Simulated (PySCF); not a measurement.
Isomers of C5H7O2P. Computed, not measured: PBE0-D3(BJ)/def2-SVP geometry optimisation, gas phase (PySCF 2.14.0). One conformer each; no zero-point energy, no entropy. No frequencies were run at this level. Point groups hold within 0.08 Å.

Question: Order them by energy at this level, lowest first, and give relative energies in kcal/mol.
A. `[CH3:1][O:2][c:3]1[cH:4][p:5][c:6]([CH3:7])[o:8]1` with C1–O2–C3–C4 178°
B. `[CH2:1]=[CH:2][P@:3](=[O:4])([OH:5])[C:6]#[C:7][CH3:8]` with C1–C2–P3–O4 -5°, C2–P3–O5–H 137°
C. `[CH:1]#[C:2][P@@:3]([CH3:4])(=[O:5])[C:6]([CH3:7])=[O:8]` with C2–P3–C6–C7 -95°

Answer: A (0.0), B (12.9), C (25.1).

As drawn, the lowest has an aromatic ring, which the highest lacks; the highest has a C=O bond, a C≡C bond and a P=O bond, which the lowest lacks.

| SMILES | E (Eh) | E rel (kcal/mol) | dipole (D) | point group | A, B, C (MHz) |
| --- | --- | --- | --- | --- | --- |
| COc1cpc(C)o1 | -685.64696 | 0.0 | 2.83 | Cs | 3176, 1362, 964.7 |
| C=C[P@](=O)(O)C#CC | -685.62647 | 12.9 | 3.14 | C1 | 2719, 1007, 895.8 |
| C#C[P@@](C)(=O)C(C)=O | -685.60699 | 25.1 | 2.24 | C1 | 2004, 1439, 1335 |

How do the relative energies change in single points at PBE0/pcSseg-1 (no added dispersion term) on the same geometries?

```csv
SMILES,PBE0-D3(BJ)/def2-SVP (kcal/mol),PBE0/pcSseg-1 (kcal/mol),shift
COc1cpc(C)o1,0.0,0.0,0.0
C=C[P@](=O)(O)C#CC,12.9,3.7,-9.2
C#C[P@@](C)(=O)C(C)=O,25.1,16.6,-8.5
```

Each column counts from its own lowest isomer. The order is unchanged; the largest shift is 9.2 kcal/mol.

Wall times with 15 atoms in the input: PBE0/pcSseg-1 NMR shielding (3 runs), 16 to 38 s each; PBE0-D3(BJ)/def2-SVP geometry optimisation (3 runs), 38 s to 2 min each. They ran on one thread of Arm Neoverse V1 or Intel Xeon 6975P-C (where recorded). The times give a sense of scale, and aren't a controlled comparison. Some hosts were shared with other jobs, which can slow a run.
